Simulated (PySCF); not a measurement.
B(F)(Me)2(NH3) (C₂H₉BFN), SMILES CB(C)F.N (of its parts, which are bonded in the computed structure), neutral, multiplicity 1. Atoms are numbered in the order given.

```xyz
14

B      0.0988    -0.1444     0.0000
F      1.4789     0.1535     0.0000
C     -0.4004    -0.8215     1.3736
H     -1.4981    -0.9342     1.4381
H      0.0230    -1.8371     1.4578
H     -0.0660    -0.2676     2.2709
C     -0.4004    -0.8215    -1.3736
H      0.0230    -1.8371    -1.4578
H     -1.4981    -0.9342    -1.4381
H     -0.0660    -0.2676    -2.2709
N     -0.5543     1.4269     0.0000
H     -1.5761     1.4226     0.0000
H     -0.2303     1.9324     0.8283
H     -0.2303     1.9324    -0.8283
```

Coordinates come from a B3LYP-D3(BJ)/def2-SVP optimisation. The structure was generated by enumeration; whether it is a known compound was not checked.

These are TDDFT-PBE/def2-SVPD run with PySCF values and carry that method's errors.

Vertical excitations. The molecule is in vacuum. State labels are in the subgroup Cs.

| state | symmetry | energy (eV) | λ (nm) | f | main pairs |
|---|---|---|---|---|---|
| S1 | A" | 5.04 | 246 | 0.013 | HOMO→LUMO 100 % |
| S2 | A' | 6.13 | 202 | 0.056 | HOMO−1→LUMO 99 % |
| S3 | A" | 6.72 | 185 | 0.001 | HOMO→LUMO+1 100 % |
| S4 | A' | 6.83 | 181 | 0.017 | HOMO→LUMO+2 99 % |
| S5 | A" | 6.95 | 178 | 0.051 | HOMO→LUMO+3 100 % |
| S6 | A" | 7.07 | 175 | 0.002 | HOMO−2→LUMO 100 % |
| S7 | A' | 7.40 | 168 | 0.011 | HOMO−3→LUMO 99 % |
| S8 | A" | 7.51 | 165 | 0.001 | HOMO−4→LUMO 100 % |
| S9 | A' | 7.61 | 163 | 0.040 | HOMO→LUMO+4 98 % |
| S10 | A' | 7.70 | 161 | 0.034 | HOMO−5→LUMO 94 % |
| T1 | A" | 4.99 | 248 | 0 | HOMO→LUMO 100 % |
| T2 | A' | 5.98 | 207 | 0 | HOMO−1→LUMO 100 % |
| T3 | A" | 6.64 | 187 | 0 | HOMO→LUMO+1 99 % |
| T4 | A' | 6.70 | 185 | 0 | HOMO→LUMO+2 100 % |
Triplets are in the Tamm–Dancoff approximation, which puts them higher than full response would, so one can lie above its singlet here.
